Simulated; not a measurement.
All-electron atom: Ar4+ in [Ne] 3s2 4p2 (not the ground configuration). All-electron calculation, scalar-relativistic Kohn-Sham, OLYP, spin-unpolarised, spherical densities, finite nucleus; Fermi nuclear charge, rms radius 3.4274 fm. Program: a radial shooting solver on a logarithmic mesh with Libxc functionals.

X-ray form factor f0, the Fourier transform of the density (f0(0) = 14):

sin(theta)/lambda (1/angstrom)  f0 (electrons)
0.05                                    13.601
0.1                                     12.646
0.15                                    11.609
0.2                                     10.793
0.25                                    10.210
0.3                                      9.737
0.4                                      8.786
0.5                                      7.816
0.6                                      6.964
0.8                                      5.570
1                                        4.383
1.25                                     3.200
1.5                                      2.397
2                                        1.605

Timing: the calculation behind this took 0.09 s (wall time) on one thread of Arm Neoverse N1. The host was shared, so the time is rough.
